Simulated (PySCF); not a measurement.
Al₂Br₄F₂, singlet, geometry from GFN2-xTB (such geometries of metal compounds can be far from the true shape); DF-B3LYP/3-21G (PySCF).

Here is a job for PySCF.
```python
from pyscf import gto, scf, dft

mol = gto.Mole()
mol.atom = '''
    Al    1.44833137   -0.00456803    0.00615015
    Al   -1.44833137    0.00456803   -0.00615015
    F     0.00360269    1.15540306    0.00976137
    Br    2.33693806   -0.02457620    2.04644962
    Br    2.35434180    0.00977992   -2.02652870
    F    -0.00360269   -1.15540306   -0.00976137
    Br   -2.35434180   -0.00977992    2.02652870
    Br   -2.33693806    0.02457620   -2.04644962
'''
mol.basis = '3-21g'
mol.verbose = 4
mol.build()

mf = dft.RKS(mol)
mf.xc = 'b3lyp'
mf = mf.density_fit(auxbasis='def2-universal-jkfit')
mf = mf.newton()
mf.kernel()
```

It wrote (shortened):

```
PySCF version 2.14.0

[INPUT] verbose = 4
[INPUT] num. atoms = 8
[INPUT] num. electrons = 184
[INPUT] charge = 0
[INPUT] spin (= nelec alpha-beta = 2S) = 0
[INPUT] symmetry False subgroup None
[INPUT] Mole.unit = angstrom
[INPUT] Symbol           X                Y                Z      unit          X                Y                Z       unit  Magmom
[INPUT]  1 Al     1.448331370000  -0.004568030000   0.006150150000 AA    2.736949626916  -0.008632325629   0.011622099125 Bohr   0.0
[INPUT]  2 Al    -1.448331370000   0.004568030000  -0.006150150000 AA   -2.736949626916   0.008632325629  -0.011622099125 Bohr   0.0
[INPUT]  3 F      0.003602690000   1.155403060000   0.009761370000 AA    0.006808097412   2.183395346884   0.018446315901 Bohr   0.0
[INPUT]  4 Br     2.336938060000  -0.024576200000   2.046449620000 AA    4.416172903472  -0.046442287183   3.867229309520 Bohr   0.0
[INPUT]  5 Br     2.354341800000   0.009779920000  -2.026528700000 AA    4.449061205616   0.018481370320  -3.829584226571 Bohr   0.0
[INPUT]  6 F     -0.003602690000  -1.155403060000  -0.009761370000 AA   -0.006808097412  -2.183395346884  -0.018446315901 Bohr   0.0
[INPUT]  7 Br    -2.354341800000  -0.009779920000   2.026528700000 AA   -4.449061205616  -0.018481370320   3.829584226571 Bohr   0.0
[INPUT]  8 Br    -2.336938060000   0.024576200000  -2.046449620000 AA   -4.416172903472   0.046442287183  -3.867229309520 Bohr   0.0

nuclear repulsion = 2045.19164511559
number of shells = 64
number of NR pGTOs = 300
number of NR cGTOs = 132
basis = 3-21g
ecp = {}

******** <class 'pyscf.soscf.newton_ah.SecondOrderDFRKS'> ********
method = SecondOrderDFRKS
initial guess = minao
damping factor = 0
level_shift factor = 0
DIIS = <class 'pyscf.scf.diis.CDIIS'>
diis_start_cycle = 1
diis_space = 8
diis_damp = 0
SCF conv_tol = 1e-09
SCF conv_tol_grad = None
SCF max_cycles = 50
direct_scf = False
XC library pyscf.dft.libxc version 7.1.2
    S. Lehtola, C. Steigemann, M. J. T. Oliveira, and M. A. L. Marques,  SoftwareX 7, 1–5 (2018)
XC functionals = b3lyp
    P. J. Stephens, F. J. Devlin, C. F. Chabalowski, and M. J. Frisch,  J. Phys. Chem. 98, 11623 (1994)
radial grids:
    Treutler-Ahlrichs [JCP 102, 346 (1995); DOI:10.1063/1.469408] (M4) radial grids

becke partition: Becke, JCP 88, 2547 (1988); DOI:10.1063/1.454033
pruning grids: <function nwchem_prune>
grids dens level: 3
symmetrized grids: False
atomic radii adjust function: <function treutler_atomic_radii_adjust>
small_rho_cutoff = 0
******** <class 'pyscf.df.df_jk.DFRKS'> Newton solver flags ********
SCF tol = 1e-09
conv_tol_grad = None
max. SCF cycles = 50
direct_scf = False
max_cycle_inner = 12
max_stepsize = 0.05
ah_start_tol = 1e+09
ah_level_shift = 0
ah_conv_tol = 1e-12
ah_lindep = 1e-14
ah_start_cycle = 1
ah_max_cycle = 40
ah_grad_trust_region = 2.5
kf_interval = 4
kf_trust_region = 5
canonicalization = True
Set conv_tol_grad to 3.16228e-05
Initial guess from minao.
tot grids = 148584
******** <class 'pyscf.df.df.DF'> ********
auxbasis = def2-universal-jkfit
  HOMO = -0.406379876422595  LUMO = -0.141751180987987  gap/eV = 7.20091
Initial guess E= -10928.3109547932  |g|= 0.800209
macro= 0  E= -10928.4681912678  delta_E= -0.157236  |g|= 0.0735746  3 KF 9 JK
macro= 1  E= -10928.4682646833  delta_E= -7.34154e-05  |g|= 0.000856834  2 KF 8 JK
macro= 2  E= -10928.4682646833  delta_E= -3.63798e-12  |g|= 5.00121e-06  1 KF 2 JK
Canonicalize SCF orbitals
macro X = 3  E=-10928.4682646833  |g|= 5.00121e-06  total 7 KF 23 JK
converged SCF energy = -10928.4682646833
```
